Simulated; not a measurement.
cis-Cu(acnac)2 (C₁₀H₁₆CuN₂O₂). The state is a doublet with charge 0. Geometry PBE-D4/def2-SVP; atoms count from 1.

Cartesian coordinates in Å:
```
Cu 0.008 -0.002 -0.006
O 1.832 -0.591 0.460
C 2.172 -1.436 1.358
C 3.664 -1.677 1.474
C 1.290 -2.132 2.212
C -0.118 -1.989 2.188
C -0.944 -2.801 3.167
N -0.755 -1.177 1.353
H 3.922 -2.405 2.265
H 4.055 -2.039 0.501
H 4.176 -0.714 1.681
H 1.722 -2.830 2.940
H -0.317 -3.451 3.803
H -1.669 -3.442 2.623
H -1.531 -2.129 3.828
H -1.774 -1.200 1.474
O 0.928 1.098 -1.360
C 0.399 1.914 -2.191
C 1.382 2.615 -3.109
C -0.978 2.195 -2.307
C -1.982 1.599 -1.506
C -3.427 1.991 -1.748
N -1.724 0.710 -0.556
H 0.892 3.328 -3.798
H 2.136 3.152 -2.499
H 1.936 1.857 -3.700
H -1.294 2.922 -3.067
H -3.525 2.764 -2.531
H -3.884 2.382 -0.814
H -4.021 1.106 -2.059
H -2.571 0.383 -0.075
```

Single mean-field runs in def2-TZVP are fitted with def2-universal-jkfit. No other spin state of charge 0 was run.

(1) Estimate the Mulliken populations of the heavy atoms from the PBE0/def2-TZVP orbitals of the program.

(2) Where does the spin sit?

(3) And the Mayer bond orders between bonded heavy atoms (over 0.3)?

Answers

(1) 
```json
{"atom": "Cu1", "charge (e)": "0.18", "spin (α − β)": "0.61", "d electrons": "9.46"}
{"atom": "O2", "charge (e)": "-0.36", "spin (α − β)": "0.08", "d electrons": "–"}
{"atom": "C3", "charge (e)": "0.38", "spin (α − β)": "-0.01", "d electrons": "–"}
{"atom": "C4", "charge (e)": "-0.38", "spin (α − β)": "0.01", "d electrons": "–"}
{"atom": "C5", "charge (e)": "-0.42", "spin (α − β)": "0.00", "d electrons": "–"}
{"atom": "C6", "charge (e)": "0.24", "spin (α − β)": "-0.01", "d electrons": "–"}
{"atom": "C7", "charge (e)": "-0.42", "spin (α − β)": "0.01", "d electrons": "–"}
{"atom": "N8", "charge (e)": "-0.27", "spin (α − β)": "0.11", "d electrons": "–"}
{"atom": "O17", "charge (e)": "-0.36", "spin (α − β)": "0.08", "d electrons": "–"}
{"atom": "C18", "charge (e)": "0.38", "spin (α − β)": "-0.01", "d electrons": "–"}
{"atom": "C19", "charge (e)": "-0.38", "spin (α − β)": "0.01", "d electrons": "–"}
{"atom": "C20", "charge (e)": "-0.42", "spin (α − β)": "0.00", "d electrons": "–"}
{"atom": "C21", "charge (e)": "0.24", "spin (α − β)": "-0.01", "d electrons": "–"}
{"atom": "C22", "charge (e)": "-0.42", "spin (α − β)": "0.01", "d electrons": "–"}
{"atom": "N23", "charge (e)": "-0.27", "spin (α − β)": "0.11", "d electrons": "–"}
```
Mulliken values and Mayer orders depend strongly on the basis.

(2) Summed by element: Cu 0.61, O 0.16, C 0.00, N 0.21, H 0.01, of 1 unpaired in all. Largest on single atoms: Cu1 0.61, N23 0.11, N8 0.11.

(3) Cu1–O2 0.59 (1.97 Å); Cu1–N8 0.66 (1.95 Å); Cu1–O17 0.59 (1.97 Å); Cu1–N23 0.65 (1.95 Å); O2–C3 1.46 (1.28 Å); C3–C4 0.98 (1.52 Å); C3–C5 1.39 (1.41 Å); C5–C6 1.38 (1.42 Å); C6–C7 0.94 (1.52 Å); C6–N8 1.58 (1.33 Å); O17–C18 1.46 (1.28 Å); C18–C19 0.98 (1.52 Å); C18–C20 1.39 (1.41 Å); C20–C21 1.38 (1.42 Å); C21–C22 0.94 (1.52 Å); C21–N23 1.58 (1.33 Å).
